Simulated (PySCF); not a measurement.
Isomers of C11H12, mass 144.094 u with the commonest isotopes. The calculation used PBE0-D3(BJ)/def2-SVP geometry optimisation, gas phase in PySCF 2.14.0. One conformer each, none proved a minimum here; rigid rotors.

Question: Order these by rotational constant B, largest first.
A. `[CH2:1]=[C:2]1[CH2:3][CH2:4][C@H:5]1[c:6]1[cH:7][cH:8][cH:9][cH:10][cH:11]1` with C4–C5–C6–C7 -113°, C1–C2–C3–C4 156°, C2–C3–C4–C5 16°, C3–C4–C5–C6 -140°, C1–C2–C5–C4 -156°
B. `[CH:1]#[C:2][C:3](=[CH2:4])[CH2:5][C:6](=[CH2:7])/[CH:8]=[CH:9]/[CH:10]=[CH2:11]` with C2–C3–C5–C6 -53°, C3–C5–C6–C7 109°, C5–C6–C8–C9 0°, C8–C9–C10–C11 -179°
C. `[CH2:1]=[CH:2][c:3]1[cH:4][cH:5][c:6]([CH:7]2[CH2:8][CH2:9]2)[cH:10][cH:11]1` with C1–C2–C3–C4 176°, C5–C6–C7–C8 -37°
D. `[CH2:1]=[CH:2][C@H:3]([CH3:4])[c:5]1[cH:6][cH:7][c:8]2[c:9]([cH:10]1)[CH2:11]2` with C1–C2–C3–C4 -116°, C2–C3–C5–C6 -111°
E. `[cH:1]1[cH:2][c:3]2[c:4]([c:5]([CH:6]3[CH2:7][CH2:8][CH2:9]3)[cH:10]1)[CH2:11]2` with C4–C5–C6–C7 71°, C5–C6–C7–C8 -143°, C6–C7–C8–C9 20°, C7–C8–C9–C6 -20°, C5–C6–C9–C8 142°

Answer: E (762.3 MHz), A (699.9 MHz), B (684.4 MHz), D (661.2 MHz), C (544.8 MHz).

Question: Order these by rotational constant C, largest first.
A. `[cH:1]1[cH:2][c:3]2[c:4]([c:5]([CH:6]3[CH2:7][CH2:8][CH2:9]3)[cH:10]1)[CH2:11]2` with C4–C5–C6–C7 71°, C5–C6–C7–C8 -143°, C6–C7–C8–C9 20°, C7–C8–C9–C6 -20°, C5–C6–C9–C8 142°
B. `[CH2:1]=[CH:2][c:3]1[cH:4][cH:5][c:6]([CH:7]2[CH2:8][CH2:9]2)[cH:10][cH:11]1` with C1–C2–C3–C4 176°, C5–C6–C7–C8 -37°
C. `[CH:1]#[C:2][C:3](=[CH2:4])[CH2:5][C:6](=[CH2:7])/[CH:8]=[CH:9]/[CH:10]=[CH2:11]` with C2–C3–C5–C6 -53°, C3–C5–C6–C7 109°, C5–C6–C8–C9 0°, C8–C9–C10–C11 -179°
D. `[CH2:1]=[C:2]1[CH2:3][CH2:4][C@H:5]1[c:6]1[cH:7][cH:8][cH:9][cH:10][cH:11]1` with C4–C5–C6–C7 -113°, C1–C2–C3–C4 156°, C2–C3–C4–C5 16°, C3–C4–C5–C6 -140°, C1–C2–C5–C4 -156°

Answer: D (646.9 MHz), A (633.9 MHz), C (563.7 MHz), B (497.5 MHz).

Question: Order these by out-of-plane moment Σ m c² = (Ia + Ib − Ic)/2, smallest first.
A. `[cH:1]1[cH:2][c:3]2[c:4]([c:5]([CH:6]3[CH2:7][CH2:8][CH2:9]3)[cH:10]1)[CH2:11]2` with C4–C5–C6–C7 71°, C5–C6–C7–C8 -143°, C6–C7–C8–C9 20°, C7–C8–C9–C6 -20°, C5–C6–C9–C8 142°
B. `[CH2:1]=[CH:2][c:3]1[cH:4][cH:5][c:6]([CH:7]2[CH2:8][CH2:9]2)[cH:10][cH:11]1` with C1–C2–C3–C4 176°, C5–C6–C7–C8 -37°
C. `[CH:1]#[C:2][C:3](=[CH2:4])[CH2:5][C:6](=[CH2:7])/[CH:8]=[CH:9]/[CH:10]=[CH2:11]` with C2–C3–C5–C6 -53°, C3–C5–C6–C7 109°, C5–C6–C8–C9 0°, C8–C9–C10–C11 -179°
D. `[CH2:1]=[CH:2][C@H:3]([CH3:4])[c:5]1[cH:6][cH:7][c:8]2[c:9]([cH:10]1)[CH2:11]2` with C1–C2–C3–C4 -116°, C2–C3–C5–C6 -111°
E. `[CH2:1]=[C:2]1[CH2:3][CH2:4][C@H:5]1[c:6]1[cH:7][cH:8][cH:9][cH:10][cH:11]1` with C4–C5–C6–C7 -113°, C1–C2–C3–C4 156°, C2–C3–C4–C5 16°, C3–C4–C5–C6 -140°, C1–C2–C5–C4 -156°

Answer: B (19.93 u·Å²), A (37.80 u·Å²), E (71.31 u·Å²), D (91.37 u·Å²), C (95.57 u·Å²).

```json
{"SMILES": "c1cc2c(c(C3CCC3)c1)C2", "point group": "C1", "Ia (u·Å²)": "209.87", "Ib (u·Å²)": "663.01", "Ic (u·Å²)": "797.28", "κ": "-0.86", "μa (D)": "0.40", "μb (D)": "0.12", "μc (D)": "0.01"}
{"SMILES": "C=C[C@H](C)c1ccc2c(c1)C2", "point group": "C1", "Ia (u·Å²)": "218.54", "Ib (u·Å²)": "764.36", "Ic (u·Å²)": "800.16", "κ": "-0.96", "μa (D)": "0.16", "μb (D)": "0.12", "μc (D)": "0.23"}
{"SMILES": "C#CC(=C)CC(=C)/C=C/C=C", "point group": "C1", "Ia (u·Å²)": "349.26", "Ib (u·Å²)": "738.42", "Ic (u·Å²)": "896.52", "κ": "-0.73", "μa (D)": "0.08", "μb (D)": "0.10", "μc (D)": "0.23"}
{"SMILES": "C=Cc1ccc(C2CC2)cc1", "point group": "near Cs", "Ia (u·Å²)": "128.12", "Ib (u·Å²)": "927.67", "Ic (u·Å²)": "1015.94", "κ": "-0.97", "μa (D)": "0.87", "μb (D)": "0.08", "μc (D)": "0.01"}
{"SMILES": "C=C1CC[C@H]1c1ccccc1", "point group": "C1", "Ia (u·Å²)": "201.71", "Ib (u·Å²)": "722.10", "Ic (u·Å²)": "781.18", "κ": "-0.94", "μa (D)": "0.27", "μb (D)": "0.36", "μc (D)": "0.25"}
```

Timing: 5 timed runs behind this (PBE0-D3(BJ)/def2-SVP geometry optimisation; inputs of 23 atoms) took 4.9 to 13 min of wall time each (median 5.4 min), on one thread of Arm Neoverse V1 (where recorded). Some hosts were shared, so the times are rough.
